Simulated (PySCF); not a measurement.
Donors bound to Ga(CH3)3. Gas-phase values, no solvent. One relaxed conformer stands for each flexible species; it need not be the lowest. Strings in code marks are SMILES.

Level of theory: B3LYP-D3(BJ)/def2-TZVP // PBE0-D3(BJ)/def2-SVP in PySCF 2.14.0. All candidates: neutral, multiplicity 1. B3LYP has the VWN-RPA correlation part, as in Gaussian. Delta-SCF ions had no search for a lower state. Excitations are Tamm–Dancoff values on a coarser integration grid. The basis has no diffuse functions, so Rydberg states are missing or too high.

- HOMO = -6.84 eV
- vertical ionisation energy (Delta-SCF) = 8.89 eV
- S1 excitation (TDA) = 5.46 eV

Question: Say which member has these values.
(A) [Ga(CH3)3(O(CH3)2)]
(B) [Ga(CH3)3(H2S)]
(C) [Ga(CH3)3(CH3OH)]
(D) [Ga(CH3)3(NCH)]

Answer: B, [Ga(CH3)3(H2S)]. The others give [Ga(CH3)3(O(CH3)2)]: -6.60 eV, 8.63 eV, 6.19 eV; [Ga(CH3)3(CH3OH)]: -6.61 eV, 8.69 eV, 5.62 eV; [Ga(CH3)3(NCH)]: -6.53 eV, 8.59 eV, 4.50 eV
